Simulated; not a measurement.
Compare A (`CC[Si](O)(F)F`) with its isomer B (`C[SiH](F)OCF`).

Computed with an electronic-structure code on PBE0-D4/def2-TZVP structures; ΔE is electronic, products minus reactants. CBS: MP2 limit from def2 TZ/QZ plus the TZ coupled-cluster correction, frozen cores. Functionals use def2-TZVPP. B3LYP here is the variant with VWN-RPA as its local correlation; programs differ in this. One conformer a species, not always the lowest.

(1) Which is lower in electronic energy at CCSD(T)/CBS, and by how much? (An estimate is asked.)

(2) Give E(B) − E(A) in kcal/mol with CCSD/def2-TZVPP, LDA (SPW92), B2PLYP, r2SCAN-D4, B3LYP, HF/def2-TZVPP, PBE-D4. (Best estimate.)

(3) Does the order hold for the free energy at 298.15 K (harmonic terms from PBE0-D4)? (An estimate is asked.)

Largest T1 diagnostic: 0.011.

Results:

(1) The calculation gave: A, by 62.5 kcal/mol.

(2) The calculation gave: CCSD/def2-TZVPP 61.4, LDA (SPW92) 57.9, B2PLYP 60.2, r2SCAN-D4 60.1, B3LYP 58.1, HF/def2-TZVPP 58.8, PBE-D4 57.3. None reverses the order clearly.

(3) The calculation gave: Yes: G(B) − G(A) = +60.8 kcal/mol, for one conformer each. Modes under 60 cm⁻¹, often nearly free rotors, make the harmonic entropy too high.

Leaving LDA and LC-ωPBE aside and taking each functional with its dispersion term where it has one, the values, not all of them listed here, spread over 4.7 kcal/mol, from BLYP-D4 to PBE-QIDH. LDA lies +0.9 kcal/mol from PBE without D4. At CCSD(T), def2-SVP lies −8.8 kcal/mol from the extrapolated value and def2-TZVPP −1.4 kcal/mol.

Wall times of runs on species here (12 atoms): BLYP-D4/def2-TZVPP single point (2 runs), 2.1 to 2.2 s each; PBE0-D4/def2-TZVPP single point (2 runs), 2.8 to 3.4 s each; CCSD(T)/def2-SVP single point (2 runs), 8.5 to 9.5 s each; CCSD(T)/def2-TZVPP single point (2 runs), 4.9 to 6 min each. They ran on 4 threads of Arm Neoverse V2. The hosts were shared, so the times are rough. The program was a development build.
